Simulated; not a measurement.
Final energies of Ta(O)Cl2 ([O]=[Ta]([Cl])[Cl]) in kcal/mol relative to the state "doublet", each level at its own relaxed geometry (unnamed code in def2-TZVP with def2 ECPs; the program runs unrestricted). These are local relaxations, not a global search.

The multiplicity alone is fixed; the levels may sit in different spatial states of the open shells.

The structure taken as zero, at PBE0/def2-TZVP with def2 ECPs:

```xyz
4

Ta    -0.0301    -0.0256    -0.0029
O     -1.2959    -1.1451    -0.2135
Cl    -0.4884     2.0636    -0.8374
Cl     1.8144    -0.8930     1.0538
```
Charge 0, spin multiplicity 2.

```csv
state,ends at PBE0 as,PBE,r2SCAN,B3LYP (VWN5),PBE0
doublet,"bonds of the start, trigonal planar (C2v)",0.0,0.0,0.0,0.0
quartet,"bonds of the start, trigonal planar (C2v)",89.8,86.5,86.2,84.9
```

Spin–orbit coupling is left out, which matters for heavy atoms.
